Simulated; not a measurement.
Input for In(F)(Cl)2(SH2) (Cl2FH2InS), SMILES S.[F][In]([Cl])[Cl] (of its parts, which are bonded in the computed structure), neutral, multiplicity 1, PBE-D3(BJ)/def2-SVP.

Input:
```yaml
crystal:
  periodic: [false, false, false]
  atoms:
    - {symbol: In, position_ang: [0.26429487, 0.15085859, -0.11622172]}
    - {symbol: F, position_ang: [0.65683097, 1.55086112, 1.23056758]}
    - {symbol: Cl, position_ang: [1.81047787, -1.59408260, -0.34880554]}
    - {symbol: Cl, position_ang: [-1.17996377, 0.82841646, -1.84724405]}
    - {symbol: S, position_ang: [-1.62228832, -0.56435238, 1.78091350]}
    - {symbol: H, position_ang: [-1.06495232, 0.54225430, 2.34356282]}
    - {symbol: H, position_ang: [-2.55910120, 0.15388691, 1.11442063]}
basis:
  gaussian:
    orbitals: def2-SVP
hamiltonian:
  xc: pbe
  dispersion: d3bj
relax: {f_tol: 0.002, max_steps: 200}
```

It prints:

```
WARN dft: RAYON_NUM_THREADS=1 ignored (pool sized by the plan → 1); use --threads N
Functional definition: PBE
integrals: 0.06 GiB planned
1175 factors; their error is unknown
mean field: 0.27 GiB planned
mean field evaluation 1: about -43772.9767 eV, gradient 4.5e1 eV
mean field evaluation 2: about -43714.7018 eV, gradient 1.8e2 eV
mean field evaluation 4: about -43776.3436 eV, gradient 1.5e1 eV
mean field evaluation 8: about -43776.8855 eV, gradient 1.4e-1 eV
mean field evaluation 16: about -43776.8298 eV, gradient 5.4e-5 eV
mean field -43776.82981947 eV, -1608.7688228646 hartree, gradient 5.4e-5 eV, S^2 0.000000; 0 other end points of the search recorded, 0 dependent functions left out
the calculation of the forces begins
reference -43776.82986846 eV, -1608.7688246649 hartree; 41, 41 occupied and 63, 63 virtual orbitals, 1175 factors
relax step   1: F+E_penalty+E_count = -43777.02866490 eV  Δ(F+E_penalty+E_count) = +0.000e0 eV  max|allowed force component| = 4.170e-1 eV/Å  Δτ_max = 0.0000 Å  (26 SCF iters, accepted)
these checks for a lower state are left out or cut short: starts, cluster_reference, orbital_swaps, neighbouring_geometries, increment
integrals: 0.06 GiB planned
1175 factors; their error is unknown
mean field: 0.28 GiB planned
mean field -43776.83652319 eV, -1608.7690692217 hartree, gradient 1.1e-5 eV, S^2 0.000000; 0 other end points of the search recorded, 0 dependent functions left out
the calculation of the forces begins
reference -43776.83657196 eV, -1608.7690710141 hartree; 41, 41 occupied and 63, 63 virtual orbitals, 1175 factors
relax step   2: F+E_penalty+E_count = -43777.03638754 eV  Δ(F+E_penalty+E_count) = -7.723e-3 eV  max|allowed force component| = 1.560e-1 eV/Å  Δτ_max = 0.0980 Å  (28 SCF iters, accepted)
these checks for a lower state are left out or cut short: starts, cluster_reference, orbital_swaps, neighbouring_geometries, increment
integrals: 0.06 GiB planned
1175 factors; their error is unknown
mean field: 0.28 GiB planned
mean field -43776.84180380 eV, -1608.7692632804 hartree, gradient 1.7e-5 eV, S^2 0.000000; 0 other end points of the search recorded, 0 dependent functions left out
the calculation of the forces begins
reference -43776.84185249 eV, -1608.7692650698 hartree; 41, 41 occupied and 63, 63 virtual orbitals, 1175 factors
relax step   3: F+E_penalty+E_count = -43777.04153467 eV  Δ(F+E_penalty+E_count) = -5.147e-3 eV  max|allowed force component| = 8.913e-2 eV/Å  Δτ_max = 0.0317 Å  (28 SCF iters, accepted)
these checks for a lower state are left out or cut short: starts, cluster_reference, orbital_swaps, neighbouring_geometries, increment
integrals: 0.06 GiB planned
1175 factors; their error is unknown
mean field: 0.28 GiB planned
mean field evaluation 32: about -43776.8938 eV, gradient 1.3e0 eV
mean field -43776.84426863 eV, -1608.7693538615 hartree, gradient 1.9e-5 eV, S^2 0.000000; 0 other end points of the search recorded, 0 dependent functions left out
the calculation of the forces begins
reference -43776.84431722 eV, -1608.7693556470 hartree; 41, 41 occupied and 63, 63 virtual orbitals, 1175 factors
relax step   4: F+E_penalty+E_count = -43777.04411551 eV  Δ(F+E_penalty+E_count) = -2.581e-3 eV  max|allowed force component| = 7.640e-2 eV/Å  Δτ_max = 0.0389 Å  (28 SCF iters, accepted)
these checks for a lower state are left out or cut short: starts, cluster_reference, orbital_swaps, neighbouring_geometries, increment
integrals: 0.06 GiB planned
1175 factors; their error is unknown
mean field: 0.28 GiB planned
mean field -43776.84615132 eV, -1608.7694230491 hartree, gradient 2.0e-5 eV, S^2 0.000000; 0 other end points of the search recorded, 0 dependent functions left out
the calculation of the forces begins
reference -43776.84619983 eV, -1608.7694248315 hartree; 41, 41 occupied and 63, 63 virtual orbitals, 1175 factors
relax step   5: F+E_penalty+E_count = -43777.04606531 eV  Δ(F+E_penalty+E_count) = -1.950e-3 eV  max|allowed force component| = 8.472e-2 eV/Å  Δτ_max = 0.0359 Å  (28 SCF iters, accepted)
these checks for a lower state are left out or cut short: starts, cluster_reference, orbital_swaps, neighbouring_geometries, increment
integrals: 0.06 GiB planned
1175 factors; their error is unknown
mean field: 0.28 GiB planned
mean field -43776.84864435 eV, -1608.7695146661 hartree, gradient 1.0e-5 eV, S^2 0.000000; 0 other end points of the search recorded, 0 dependent functions left out
the calculation of the forces begins
reference -43776.84869276 eV, -1608.7695164451 hartree; 41, 41 occupied and 63, 63 virtual orbitals, 1175 factors
relax step   6: F+E_penalty+E_count = -43777.04842896 eV  Δ(F+E_penalty+E_count) = -2.364e-3 eV  max|allowed force component| = 5.580e-2 eV/Å  Δτ_max = 0.0558 Å  (28 SCF iters, accepted)
these checks for a lower state are left out or cut short: starts, cluster_reference, orbital_swaps, neighbouring_geometries, increment
integrals: 0.06 GiB planned
1175 factors; their error is unknown
mean field: 0.28 GiB planned
mean field -43776.84866622 eV, -1608.7695154699 hartree, gradient 1.7e-5 eV, S^2 0.000000; 0 other end points of the search recorded, 0 dependent functions left out
the calculation of the forces begins
reference -43776.84871472 eV, -1608.7695172521 hartree; 41, 41 occupied and 63, 63 virtual orbitals, 1175 factors
relax step   7: F+E_penalty+E_count = -43777.04837114 eV  Δ(F+E_penalty+E_count) = +5.782e-5 eV  max|allowed force component| = 4.550e-2 eV/Å  Δτ_max = 0.0174 Å  (28 SCF iters, rejected (line search))
these checks for a lower state are left out or cut short: starts, cluster_reference, orbital_swaps, neighbouring_geometries, increment
integrals: 0.06 GiB planned
1175 factors; their error is unknown
mean field: 0.28 GiB planned
mean field evaluation 64: about -43776.8492 eV, gradient 1.7e-4 eV
mean field -43776.84920353 eV, -1608.7695352156 hartree, gradient 1.7e-5 eV, S^2 0.000000; 0 other end points of the search recorded, 0 dependent functions left out
the calculation of the forces begins
reference -43776.84925196 eV, -1608.7695369954 hartree; 41, 41 occupied and 63, 63 virtual orbitals, 1175 factors
relax step   8: F+E_penalty+E_count = -43777.04892465 eV  Δ(F+E_penalty+E_count) = -4.957e-4 eV  max|allowed force component| = 1.177e-2 eV/Å  Δτ_max = 0.0085 Å  (28 SCF iters, accepted)
these checks for a lower state are left out or cut short: starts, cluster_reference, orbital_swaps, neighbouring_geometries, increment
integrals: 0.06 GiB planned
1175 factors; their error is unknown
mean field: 0.28 GiB planned
mean field -43776.85023620 eV, -1608.7695731656 hartree, gradient 1.7e-5 eV, S^2 0.000000; 0 other end points of the search recorded, 0 dependent functions left out
the calculation of the forces begins
reference -43776.85028467 eV, -1608.7695749468 hartree; 41, 41 occupied and 63, 63 virtual orbitals, 1175 factors
relax step   9: F+E_penalty+E_count = -43777.04952203 eV  Δ(F+E_penalty+E_count) = -5.974e-4 eV  max|allowed force component| = 1.673e-2 eV/Å  Δτ_max = 0.0307 Å  (28 SCF iters, accepted)
these checks for a lower state are left out or cut short: starts, cluster_reference, orbital_swaps, neighbouring_geometries, increment
integrals: 0.06 GiB planned
1175 factors; their error is unknown
mean field: 0.28 GiB planned
mean field -43776.85066233 eV, -1608.7695888255 hartree, gradient 1.7e-5 eV, S^2 0.000000; 0 other end points of the search recorded, 0 dependent functions left out
the calculation of the forces begins
reference -43776.85071083 eV, -1608.7695906077 hartree; 41, 41 occupied and 63, 63 virtual orbitals, 1175 factors
relax step  10: F+E_penalty+E_count = -43777.04968844 eV  Δ(F+E_penalty+E_count) = -1.664e-4 eV  max|allowed force component| = 1.754e-2 eV/Å  Δτ_max = 0.0277 Å  (28 SCF iters, accepted)
these checks for a lower state are left out or cut short: starts, cluster_reference, orbital_swaps, neighbouring_geometries, increment
integrals: 0.06 GiB planned
1175 factors; their error is unknown
mean field: 0.28 GiB planned
mean field -43776.85069208 eV, -1608.7695899187 hartree, gradient 1.7e-5 eV, S^2 0.000000; 0 other end points of the search recorded, 0 dependent functions left out
the calculation of the forces begins
reference -43776.85074058 eV, -1608.7695917012 hartree; 41, 41 occupied and 63, 63 virtual orbitals, 1175 factors
relax step  11: F+E_penalty+E_count = -43777.04975921 eV  Δ(F+E_penalty+E_count) = -7.077e-5 eV  max|allowed force component| = 9.856e-3 eV/Å  Δτ_max = 0.0073 Å  (29 SCF iters, accepted)
these checks for a lower state are left out or cut short: starts, cluster_reference, orbital_swaps, neighbouring_geometries, increment
integrals: 0.06 GiB planned
1175 factors; their error is unknown
mean field: 0.28 GiB planned
mean field -43776.85075152 eV, -1608.7695921031 hartree, gradient 1.5e-5 eV, S^2 0.000000; 0 other end points of the search recorded, 0 dependent functions left out
the calculation of the forces begins
reference -43776.85080002 eV, -1608.7695938855 hartree; 41, 41 occupied and 63, 63 virtual orbitals, 1175 factors
relax step  12: F+E_penalty+E_count = -43777.04977080 eV  Δ(F+E_penalty+E_count) = -1.159e-5 eV  max|allowed force component| = 3.817e-3 eV/Å  Δτ_max = 0.0045 Å  (22 SCF iters, accepted)
these checks for a lower state are left out or cut short: starts, cluster_reference, orbital_swaps, neighbouring_geometries, increment
integrals: 0.06 GiB planned
1175 factors; their error is unknown
mean field: 0.28 GiB planned
mean field evaluation 96: about -43776.8507 eV, gradient 2.9e-5 eV
mean field -43776.85074788 eV, -1608.7695919694 hartree, gradient 4.0e-5 eV, S^2 0.000000; 0 other end points of the search recorded, 0 dependent functions left out
the calculation of the forces begins
reference -43776.85079638 eV, -1608.7695937519 hartree; 41, 41 occupied and 63, 63 virtual orbitals, 1175 factors
relax step  13: F+E_penalty+E_count = -43777.04977564 eV  Δ(F+E_penalty+E_count) = -4.831e-6 eV  max|allowed force component| = 2.498e-3 eV/Å  Δτ_max = 0.0016 Å  (19 SCF iters, accepted)
these checks for a lower state are left out or cut short: starts, cluster_reference, orbital_swaps, neighbouring_geometries, increment
integrals: 0.06 GiB planned
1175 factors; their error is unknown
mean field: 0.28 GiB planned
mean field -43776.85075362 eV, -1608.7695921803 hartree, gradient 1.8e-5 eV, S^2 0.000000; 0 other end points of the search recorded, 0 dependent functions left out
the calculation of the forces begins
reference -43776.85080212 eV, -1608.7695939628 hartree; 41, 41 occupied and 63, 63 virtual orbitals, 1175 factors
relax step  14: F+E_penalty+E_count = -43777.04977693 eV  Δ(F+E_penalty+E_count) = -1.291e-6 eV  max|allowed force component| = 8.783e-4 eV/Å  Δτ_max = 0.0007 Å  (19 SCF iters, accepted)
integrals: 0.06 GiB planned
1175 factors; their error is unknown
mean field: 0.28 GiB planned
mean field -43776.85075362 eV, -1608.7695921803 hartree, gradient 1.8e-5 eV, S^2 0.000000; 1 other end points of the search recorded, 0 dependent functions left out
the calculation of the forces begins
reference -43776.85080212 eV, -1608.7695939628 hartree; 41, 41 occupied and 63, 63 virtual orbitals, 1175 factors
Total energy: -43777.04982543 eV, -1608.7769079345 hartree
Atom 0 at     0.199062     0.090534    -0.113765 Å, force    -0.000257     0.000454     0.000715 eV/Å
Atom 1 at     0.499638     1.477922     1.326099 Å, force     0.000207    -0.000266    -0.000778 eV/Å
Atom 2 at     1.847760    -1.564463    -0.328621 Å, force     0.000210    -0.000050     0.000135 eV/Å
Atom 3 at    -1.160869     0.848271    -1.881577 Å, force    -0.000077     0.000080    -0.000411 eV/Å
Atom 4 at    -1.636878    -0.555079     1.822091 Å, force    -0.000709    -0.000685    -0.000750 eV/Å
Atom 5 at    -0.886195     0.566412     2.174580 Å, force     0.000568     0.000549     0.000878 eV/Å
Atom 6 at    -2.557221     0.204246     1.158387 Å, force     0.000058    -0.000082     0.000210 eV/Å
Dipole moment:    -0.563731    -0.112014     0.370868 e Å
```

The calculation finished and met its thresholds.

Cost: very roughly 40 core-seconds.
